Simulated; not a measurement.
All-electron atom: Mc CIV in [Ne] 3s2 (not the ground configuration). All-electron calculation, scalar-relativistic Kohn-Sham, BLYP, spin-polarised, spherical densities, finite nucleus; Fermi nuclear charge, rms radius 6.1 fm (estimated from 0.836 A^(1/3) + 0.57 fm). Program: a radial shooting solver on a logarithmic mesh with Libxc functionals.

Local quantities along the radius. ELF = 1/(1 + alpha^2) is the electron localisation function; alpha = (tau - tau_W)/tau_unif compares the Pauli kinetic energy density with that of the uniform gas (summed over spins); r v_xc is r times the local exchange-correlation potential of spin up (hartree bohr). tau is taken from the large components.

| r (bohr) | ELF | alpha | r v_xc |
|---|---|---|---|
| 0.0005973 | 1.000 | 0.008553 | -0.1815 |
| 0.0007354 | 1.000 | 0.01010 | -0.1980 |
| 0.0009054 | 1.000 | 0.01213 | -0.2169 |
| 0.001115 | 1.000 | 0.01484 | -0.2384 |
| 0.001384 | 1.000 | 0.01872 | -0.2635 |
| 0.001703 | 0.999 | 0.02405 | -0.2902 |
| 0.002097 | 0.999 | 0.03189 | -0.3191 |
| 0.002582 | 0.998 | 0.04389 | -0.3495 |
| 0.003179 | 0.996 | 0.06313 | -0.3805 |
| 0.003914 | 0.991 | 0.09558 | -0.4105 |
| 0.004819 | 0.977 | 0.1532 | -0.4380 |
| 0.005934 | 0.937 | 0.2601 | -0.4610 |
| 0.007306 | 0.825 | 0.4611 | -0.4783 |
| 0.008995 | 0.602 | 0.8129 | -0.4905 |
| 0.01107 | 0.380 | 1.276 | -0.5012 |
| 0.01374 | 0.303 | 1.517 | -0.5218 |
| 0.01692 | 0.394 | 1.241 | -0.5780 |
| 0.02083 | 0.603 | 0.8112 | -0.6731 |
| 0.02565 | 0.774 | 0.5396 | -0.7647 |
| 0.03158 | 0.842 | 0.4328 | -0.8237 |
| 0.03889 | 0.828 | 0.4551 | -0.8349 |
| 0.04788 | 0.696 | 0.6610 | -0.7936 |
| 0.05895 | 0.402 | 1.221 | -0.7204 |
| 0.07258 | 0.242 | 1.769 | -0.6610 |
| 0.08936 | 0.404 | 1.215 | -0.6463 |
| 0.1109 | 0.804 | 0.4933 | -0.6006 |
| 0.1365 | 0.959 | 0.2061 | -0.4916 |
| 0.1681 | 0.989 | 0.1062 | -0.3705 |
| 0.207 | 0.995 | 0.07185 | -0.2778 |
| 0.2548 | 0.996 | 0.06548 | -0.8375 |
| 0.3138 | 0.994 | 0.07900 | -6.024 |

On this mesh the ELF has minima near r = 0.014, 0.073 bohr, which separate the shells, and maxima near 0.035 (0.85), 0.25 (1.00).

Self-consistent cycle (total energy in hartree, residual of the potential): 1: -32836.35076, 2e+02; 2: -32840.99880, 2e+02; 3: -32833.55544, 7e-01; 4: -32833.77051, 2e-01; 5: -32833.75199, 3e-03; 6: -32833.75227, 3e-05; 7: -32833.75226, 5e-06; 8: -32833.75226, 3e-06; 9: -32833.75226, 1e-06; 10: -32833.75226, 7e-07; 11: -32833.75226, 1e-07; 12: -32833.75226, 8e-09.

Time and hardware: the calculation behind this needed 0.14 s of wall time on one thread of Arm Neoverse N1. The host was shared, so the time is rough.
